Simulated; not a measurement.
Species: Fr. Configuration: [Rn] 7s1.

Method: Dirac Kohn-Sham, Slater X-alpha with alpha = 0.667, spin-unpolarised, spherical densities, point nucleus; computed with a radial shooting solver on a logarithmic mesh with Libxc functionals.

Energy parts (eV):
total: -661432.20
kinetic: 789241.27
electron-nucleus: -1690283.86
Hartree: 250801.06
exchange: -11190.67

Orbitals (lengths in bohr, moments of r in powers of bohr; r(max) is where P^2 peaks; r(90%) holds 90 % of the orbital's charge):
\begin{tabular}{lrrrr}
orbital & occ. & eigenvalue (eV) & r(max) & r(90%) \\ \hline
1s1/2 & 2 & -101132.2 & 0.008947 & 0.0273 \\
2s1/2 & 2 & -18481.44 & 0.05277 & 0.0969 \\
2p1/2 & 2 & -17789.27 & 0.03816 & 0.0843 \\
2p3/2 & 4 & -14882.12 & 0.04647 & 0.0970 \\
3s1/2 & 2 & -4555.944 & 0.1486 & 0.236 \\
3p1/2 & 2 & -4241.987 & 0.1380 & 0.228 \\
3p3/2 & 4 & -3582.442 & 0.1547 & 0.251 \\
3d3/2 & 4 & -3074.660 & 0.1194 & 0.226 \\
3d5/2 & 6 & -2937.182 & 0.1239 & 0.233 \\
4s1/2 & 2 & -1099.741 & 0.3322 & 0.502 \\
4p1/2 & 2 & -961.0256 & 0.3288 & 0.508 \\
4p3/2 & 4 & -793.9310 & 0.3620 & 0.558 \\
4d3/2 & 4 & -569.9800 & 0.3510 & 0.572 \\
4d5/2 & 6 & -538.9041 & 0.3608 & 0.588 \\
4f5/2 & 6 & -245.8075 & 0.3118 & 0.618 \\
4f7/2 & 8 & -238.1880 & 0.3161 & 0.627 \\
5s1/2 & 2 & -219.3582 & 0.7044 & 1.06 \\
5p1/2 & 2 & -168.3305 & 0.7305 & 1.13 \\
5p3/2 & 4 & -132.2875 & 0.8045 & 1.25 \\
5d3/2 & 4 & -58.8748 & 0.8941 & 1.50 \\
5d5/2 & 6 & -53.8943 & 0.9207 & 1.55 \\
6s1/2 & 2 & -27.2696 & 1.580 & 2.54 \\
6p1/2 & 2 & -14.5839 & 1.776 & 3.02 \\
6p3/2 & 4 & -10.0205 & 2.012 & 3.51 \\
7s1/2 & 1 & -1.6762 & 4.665 & 8.56 \\
\end{tabular}

The highest occupied level is 7s1/2 at -1.676 eV. For comparison, the ionisation energy in NIST's Atomic Spectra Database is 4.073 eV (measured). In exact Kohn-Sham theory the highest level is minus the ionisation energy, but local and semilocal functionals leave it too shallow, through self-interaction and a potential that decays too fast; potentials with the right tail come closer. The density falls to 0.001 e/bohr^3 at r = 4.91 bohr. Summed over all electrons, <r^2> = 104.2 bohr^2, which gives a Langevin (diamagnetic) susceptibility term of -82.5 x 10^-6 cm^3/mol.

Beside tabulated values, note that spin-unpolarised runs miss the spin-polarisation part of the exchange energy of open shells.

Run time: the calculation behind this took 0.18 s on one thread (processor not recorded).
